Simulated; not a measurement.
Breaking the I1–H2 bond in HI (multiplicity 1 held). Energies count from the point at 1.615 Å.


Restricted levels (R-, RO-) in cc, def2 and unpolarised 6-31G sets keep to the state of the molecule at rest. Active spaces are followed from rest. Curves can end on different states.

Cores are frozen in the correlated methods. Filled d and f shells under p-block atoms count as core.

Codes used: the program with Gaussian orbitals.  In def2 rows elements past Kr take small-core potentials, without spin–orbit coupling.

R-PBE/def2-TZVPP gives 112.98 kcal/mol for the energy at R = 6.462 Å.

**Question.** How do the other levels lie against it? Give each less PBE: R-r2SCAN/def2-TZVPP, R-B3LYP/def2-TZVPP, R-wB97X-V/def2-TZVPP, R-MP2/def2-TZVPP, R-CCSD(T)/def2-TZVPP, SC-NEVPT2 on CASSCF(8,5)/def2-TZVPP, FIC-MRCISD+Q on CASSCF(8,5)/def2-TZVPP.

**Answer.** R-r2SCAN/def2-TZVPP 8.56; R-B3LYP/def2-TZVPP 11.90; R-wB97X-V/def2-TZVPP 53.73; R-MP2/def2-TZVPP -61.35; R-CCSD(T)/def2-TZVPP -44.80; SC-NEVPT2 on CASSCF(8,5)/def2-TZVPP -36.81; FIC-MRCISD+Q on CASSCF(8,5)/def2-TZVPP -35.56 kcal/mol. 3 of 7 lie above PBE; the widest gap is to R-MP2/def2-TZVPP. At this distance one closed-shell determinant cannot describe the broken bond: R-CCSD(T) and R-MP2 fall below the two multireference levels and the restricted functionals, PBE included, end far above them, which is a failure of these methods and not the bond's true energy.

Doubts at one or more of the structures used: a restricted determinant that unrestricted orbitals would lower (R-PBE/def2-TZVPP, R-r2SCAN/def2-TZVPP, R-B3LYP/def2-TZVPP, R-wB97X-V/def2-TZVPP, R-MP2/def2-TZVPP, R-CCSD(T)/def2-TZVPP); other coupled-cluster roots lie near (R-CCSD(T)/def2-TZVPP).
